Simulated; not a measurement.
## Which method gave which barrier?

Saddle point of C3H17NOSi3, singlet (C₃H₁₅NSi₃ (C[Si](C)(C)N([SiH3])[SiH3]) + H₂O → C₂H₁₃NOSi₃ (C[Si](C)(O)N([SiH3])[SiH3]) + CH₄; bonds formed: Si1–O9, C2–H8; bonds broken: Si1–C2, H8–O9), PBE0-D4/def2-TZVP structure:

```
25
angstrom
Si -0.4791 -0.2338 -0.0823
C -0.5083 -1.5774 1.6808
C 0.0813 -1.7602 -1.0652
C -2.0727 0.1546 -0.9998
N 0.8929 0.8231 -0.2140
Si 2.4614 0.2534 -0.6872
Si 0.7217 2.5061 0.2213
H -0.9094 -0.3038 1.7133
O -1.0939 0.8990 1.4202
H -1.1122 -2.3726 1.2473
H 0.5492 -1.8369 1.6383
H -0.7700 -1.5236 2.7479
H -0.7390 -2.4811 -1.1257
H 0.3063 -1.4455 -2.0902
H 0.9548 -2.2855 -0.6748
H -2.9123 -0.3836 -0.5458
H -2.0090 -0.1691 -2.0408
H -2.3095 1.2207 -0.9791
H 2.5523 -0.0824 -2.1340
H 2.8456 -0.9586 0.0876
H 3.4523 1.3195 -0.3882
H 0.9912 2.7934 1.6517
H -0.6068 3.0429 -0.1693
H 1.7334 3.2511 -0.5811
H -2.0202 1.1501 1.3692
```

Basis: def2-TZVPP, with def2-QZVPP for the basis limit; cores frozen in the correlated methods. Extrapolation: Hartree–Fock as exp(−7.88 √X), correlation as X^−2.97. Four methods, as single points on the PBE0-D4 structures, gave these electronic barriers from the start structure: 32.65, 46.43, 49.57, 69.08 kcal/mol.

Question: The methods were, in alphabetical order, CCSD(T), HF, PBE0-D4, SPW92. Which gave which? (A judgement: the text doesn't fix the answer.)

Answer: Computed: SPW92 32.65; PBE0-D4 46.43; CCSD(T) 49.57; HF 69.08 kcal/mol. For comparison, CCSD(T) at an estimated basis limit (MP2 extrapolated from triple and quadruple zeta, plus CCSD(T) − MP2 in triple zeta) gives 49.66 kcal/mol.

T1 diagnostic: at most 0.012.

For scale, one of the runs: CCSD(T)/def2-TZVPP, 519 basis functions, launched by `dft run in.yaml --threads 4 --pin off --events-out ev --progress --plain --max-ram 66560MiB --backend cuda --devices 0, --max-vram 37GiB`. Time: 57 s of wall clock on 4 CPU threads of an AMD EPYC 7R13 and a share of one NVIDIA H100; the host was shared. Peak host memory: 2.7 GiB.
